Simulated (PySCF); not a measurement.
Geometries of 2 isomers of C4H3F3O2, from PySCF 2.14.0, PBE0-D3(BJ)/def2-SVP geometry optimisation, gas phase. One conformer each, no zero-point energy, no frequencies.

Question: Which isomer lies lower at this level?
A.
```xyz
12
angstrom
C     -2.276    0.239   -0.187
O     -0.931    0.183   -0.632
C     -0.023   -0.037    0.316
O     -0.270   -0.185    1.485
C      1.335   -0.075   -0.261
F      1.470    0.085   -1.573
C      2.448   -0.259    0.470
F      3.636   -0.286   -0.061
F      2.480   -0.427    1.753
H     -2.410    1.044    0.550
H     -2.885    0.431   -1.077
H     -2.572   -0.712    0.281
```
B.
```xyz
12
angstrom
O      0.049    1.195    1.932
C      0.380    0.510    1.023
C      1.628    0.294    0.182
O      0.965   -0.767   -0.512
C     -0.261   -0.607    0.176
C     -1.387   -0.167   -0.741
F     -1.068    0.963   -1.376
F     -1.653   -1.091   -1.659
F     -2.490    0.050   -0.029
H      2.522   -0.038    0.737
H      1.892    1.143   -0.472
H     -0.586   -1.503    0.734
```

Answer: B. That is `FC([C@H]1OCC1=O)(F)F`, 4.0 kcal/mol below the other.

```json
{"SMILES": "O=C1CO[C@@H]1C(F)(F)F", "atoms numbered as above": "[O:1]=[C:2]1[CH2:3][O:4][C@@H:5]1[C:6]([F:7])([F:8])[F:9]", "E (Eh)": "-603.10564", "relative (kcal/mol)": "0.0", "relative (kJ/mol)": "0.0", "dipole (D)": "1.94"}
{"SMILES": "COC(=O)C(F)=C(F)F", "atoms numbered as above": "[CH3:1][O:2][C:3](=[O:4])[C:5]([F:6])=[C:7]([F:8])[F:9]", "E (Eh)": "-603.09929", "relative (kcal/mol)": "4.0", "relative (kJ/mol)": "16.7", "dipole (D)": "1.33"}
```

As drawn, the lower has a four-membered ring, which the higher lacks; the higher has a C(=O)–O unit and a C=C bond outside aromatic rings, which the lower lacks.

Time and hardware: of two timed runs behind this (PBE0-D3(BJ)/def2-SVP geometry optimisation; inputs of 12 atoms), the shorter needed 69 s of wall time and the longer 74 s, on one thread (processor not recorded).
